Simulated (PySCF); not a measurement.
Cartesian coordinates in Å; atom numbers follow the order of the lines, from 1:
```xyz
17

Os    0.015    0.118   -0.626
C     0.734   -1.139    1.128
C    -0.694   -1.154    1.128
C    -1.160    0.176    1.323
C    -0.008    1.024    1.486
C     1.149    0.216    1.370
H     1.387   -2.006    1.036
H    -1.322   -2.033    0.984
H    -2.202    0.487    1.396
H    -0.024    2.096    1.684
H     2.180    0.563    1.450
C     1.593    0.304   -1.710
O     2.553    0.407   -2.306
C    -0.811    1.608   -1.518
O    -1.318    2.502   -1.998
C    -0.736   -1.079   -1.905
S    -1.366   -2.090   -2.863
```

Total charge +1.

Geometry: PBE0-D3(BJ)/def2-SVP; GIAO shifts from PySCF, gas phase, scalar relativity only through the core potential, averaged over equivalent atoms.

At PBE0/pcSseg-1 (def2-TZVP on Os) (259 basis functions, 99 s wall time on 1 thread of an Arm Neoverse V1, shared host):
| atoms | δ (ppm) |
| --- | --- |
| C16 | 305.5 |
| C12/C14 | 208.7 |
| C2/C3/C4/C5/C6 | 95.3 |
| H7/H8/H9/H10/H11 | 5.67 |
| O13/O15 | 425.4 |
| S17 | 358.3 |

Scale: ¹³C (σ = 184.41 ppm), ¹H (σ = 31.27 ppm) against TMS; H2O for ¹⁷O (σ = 334.56 ppm); ³³S (σ = 495.66 ppm) vs CS2 (reference shieldings calculated alike).

Question: What do these become at KT2/pcSseg-1 (def2-TZVP on Os)?

Answer: 
| atoms | δ at KT2/pcSseg-1 (def2-TZVP on Os) | change |
| --- | --- | --- |
| C16 | 267.2 | -38.3 |
| C12/C14 | 186.6 | -22.1 |
| C2/C3/C4/C5/C6 | 89.3 | -6.0 |
| H7/H8/H9/H10/H11 | 5.62 | -0.05 |
| O13/O15 | 404.3 | -21.1 |
| S17 | 318.9 | -39.4 |

Shifts are taken against calculated references (same method and geometry level): ¹³C (σ = 183.22 ppm) and ¹H (σ = 31.18 ppm) against TMS; ¹⁷O (σ = 330.66 ppm) against H2O; CS2 for ³³S (σ = 518.69 ppm).

The largest change is at S17 (sulfur bonded to C). Cost: 259 basis functions, 110 s wall time on 1 thread of an Arm Neoverse V1, shared host. The order of the carbon signals is the same at both levels.

Os is described by an effective core potential, so it has no shielding of its own here; spin–orbit effects on the atoms bonded to it, which can be large, are absent, and the values of these neighbours are rough. The averaged C atoms aren't alike in the static structure (σ from 78 to 99 ppm); the average presumes fast exchange among these sites. Unscaled 17O shifts of doubly bonded oxygen tend to come out too high, by tens of ppm or more. Experimental scales use liquid or dissolved standards, which lie at an offset from isolated H2O (liquid H2O: subtract about 36 ppm).
